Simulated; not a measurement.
Values are calculated unless marked as measured or tabulated.
Md, 101 electrons, occupied as [Rn] 5f11 6d2 7s2 (not the ground configuration).

Code: a radial shooting solver on a logarithmic mesh with Libxc functionals. Model: Dirac Kohn-Sham, PBE, spin-unpolarised, spherical densities, finite nucleus; open shells are shared between the two j in proportion to 2j + 1; Fermi nuclear charge, rms radius 5.89 fm (estimated from 0.836 A^(1/3) + 0.57 fm).

Energy parts (eV):
| part | energy |
|---|---|
| total | -974453.63 |
| kinetic | 1263262.91 |
| electron-nucleus | -2579835.56 |
| Hartree | 357664.62 |
| exchange-correlation | -15545.60 |

Orbitals (lengths in bohr, moments of r in powers of bohr; r(max) is where P^2 peaks):
orbital,occ.,eigenvalue (eV),<r^4>,<1/r>,<r^2>,r(max)
1s1/2,2,-145775.0,1.174e-07,146.4,0.0001990,0.006779
2s1/2,2,-28251.56,0.00001510,37.89,0.002882,0.04183
2p1/2,2,-27378.30,8.325e-06,37.99,0.001934,0.02891
2p3/2,4,-21220.19,0.00001881,25.42,0.003089,0.03909
3s1/2,2,-7343.927,0.0005366,13.61,0.01874,0.1188
3p1/2,2,-6933.626,0.0004450,13.55,0.01663,0.1092
3p3/2,4,-5480.487,0.0008031,10.21,0.02264,0.1292
3d3/2,4,-4834.703,0.0004957,10.11,0.01678,0.09855
3d5/2,6,-4557.716,0.0005824,9.509,0.01835,0.1037
4s1/2,2,-1975.008,0.01041,5.839,0.08529,0.2633
4p1/2,2,-1782.550,0.01031,5.737,0.08393,0.2583
4p3/2,4,-1386.280,0.01735,4.594,0.1094,0.2959
4d3/2,4,-1082.666,0.01725,4.422,0.1062,0.2824
4d5/2,6,-1012.721,0.01976,4.209,0.1139,0.2927
4f5/2,6,-612.6918,0.01814,3.974,0.1025,0.2437
4f7/2,8,-593.1424,0.01934,3.894,0.1060,0.2481
5s1/2,2,-463.2665,0.1675,2.657,0.3465,0.5345
5p1/2,2,-382.9962,0.1918,2.547,0.3678,0.5445
5p3/2,4,-279.2822,0.3264,2.109,0.4793,0.6188
5d3/2,4,-161.5923,0.4924,1.893,0.5742,0.6530
5d5/2,6,-146.2112,0.5740,1.807,0.6191,0.6760
6s1/2,2,-69.5693,3.841,1.121,1.635,1.111
6p1/2,2,-44.8498,6.000,1.003,2.007,1.195
6p3/2,4,-27.7789,12.76,0.8093,2.891,1.404
5f5/2,4.71429,-16.1422,2.978,1.324,1.210,0.7876
5f7/2,6.28571,-13.7836,3.479,1.286,1.292,0.8036
7s1/2,2,-5.4669,283.4,0.3670,13.36,2.903
6d3/2,0.8,-2.9797,161.4,0.4912,8.732,1.929
6d5/2,1.2,-2.1515,258.2,0.4457,10.82,2.074

The highest occupied level is 6d5/2 at -2.151 eV. The density falls to 0.001 e/bohr^3 at r = 5.06 bohr.

Timing: the run behind this took 0.38 s of wall time on one thread of Intel Xeon Platinum 8259CL. The host was shared with other jobs.
